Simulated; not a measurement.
Reactions of C3H6N2 (`C=NC(C)=N`).

Computed with an electronic-structure code on PBE0-D4/def2-TZVP structures; ΔE is electronic, products minus reactants. CCSD(T)/CBS is the MP2 limit (def2-TZVPP, def2-QZVPP) plus CCSD(T) − MP2 in def2-TZVPP, frozen cores. This one scheme is used for every species. Functionals use def2-TZVPP. For K outer-core shells are correlated without core-valence functions, which leaves a few kJ/mol of doubt a bond. Scalar relativity is left out up to krypton. Each species was taken in one conformer, which may not be the lowest.

```csv
reaction,PBE0-D4 (kcal/mol),ωB97X-V (kcal/mol),MP2/CBS(def2) (kcal/mol),CCSD(T)/CBS(def2) (kcal/mol)
`C=NC(C)=N` + HCl → `CC(=N)Cl` + `C=N`,3.4,3.6,3.5,3.4
`C=NC(C)=N` + SiH₄ → `CC(=N)[SiH3]` + `C=N`,2.4,2.4,1.5,0.6
`C=NC(C)=N` + CH₃OH → `C=NC(=N)OC` + CH₄,-7.9,-8.1,-6.0,-6.5
`C=NC(C)=N` + `C=CBCl` → `C=CB(C)Cl` + `C=NC=N`,-6.4,-5.7,-6.1,-6.5
`C=NC(C)=N` + H₂S → `C=NC(=N)S` + CH₄,0.0,1.2,-0.1,1.3
`C=NC(C)=N` + `[OH][K]` → `C[O][K]` + `C=NC=N`,16.6,16.8,21.2,18.6
```

Largest T1 diagnostic: 0.015, for `C=NC(=N)S`.

Wall times of runs on species here (2 to 12 atoms): PBE0-D4/def2-TZVPP single point (16 runs), 0.2 to 4.1 s each; PBE0-D4/def2-TZVP vibrational analysis (15 runs), 1.5 s to 3.3 min each. They ran on 2 to 4 threads of various Arm Neoverse and Intel Xeon processors (where recorded). Some hosts were shared with other jobs. The program was a development build.
